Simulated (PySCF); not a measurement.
Choosing a molecule for a target property.

All species are isolated and taken at one optimised geometry, non-relativistic unless stated. Electronic properties by PySCF.

The conformers computed, where there is a choice (atom-mapped SMILES and torsion angles):
- `[CH3:1][N:2]1[CH:3]=[C:4]([CH2:5][SiH3:6])[CH:7][CH+:8]1`: C3–C4–C5–Si6 92°
- `[NH2:1][SiH2:2][SiH2:3]`: H–N1–Si2–Si3 50°, H–N1–Si2–Si3 -174°
- `[CH3:1][CH:2]([CH3:3])[O:4][Si@H:5]([NH:6])[NH2:7]`: C1–C2–O4–Si5 -163°, C2–O4–Si5–N6 -59°, H–N6–Si5–O4 166°, H–N7–Si5–O4 33°, H–N7–Si5–O4 168°
- `[CH2:1]=[N:2][SiH2:3][C+:4]=[C:5][CH2:6][CH2:7][CH3:8]`: C1–N2–Si3–C4 31°, C5–C6–C7–C8 74°

(1) Wanted: isotropic g value between 2.003 and 2.004 (unrestricted B3LYP/pcH-1, mean-field spin–orbit) and smallest rotational constant below 2 GHz (GFN2-xTB), at GFN2-xTB geometries. Which candidate meets both?
A. `[SiH2]N[SiH3]` [radical]
B. `CC(C)O[Si@H]([NH])N` [radical]
C. `N[SiH2][SiH2]` [radical]
D. `CN1C=C(C[SiH3])[CH][CH+]1` [radical]
E. `C=N[SiH2][C+]=[C]CCC` [radical]

Answers

(1) E. Computed values:
```csv
species,isotropic g value,smallest rotational constant
CN1C=C(C[SiH3])[CH][CH+]1 [radical],2.00260,0.822 GHz
[SiH2]N[SiH3] [radical],2.00287,2.930 GHz
C=N[SiH2][C+]=[C]CCC [radical],2.00324,0.605 GHz
N[SiH2][SiH2] [radical],2.00435,3.131 GHz
CC(C)O[Si@H]([NH])N [radical],2.00564,1.109 GHz
```

Cost: 5 timed runs behind this (inputs of 9 to 19 atoms) took 16 s to 2.3 min of wall time each (median 58 s), on one thread of various AMD EPYC and Arm Neoverse processors. The hosts were shared, so the times are rough.
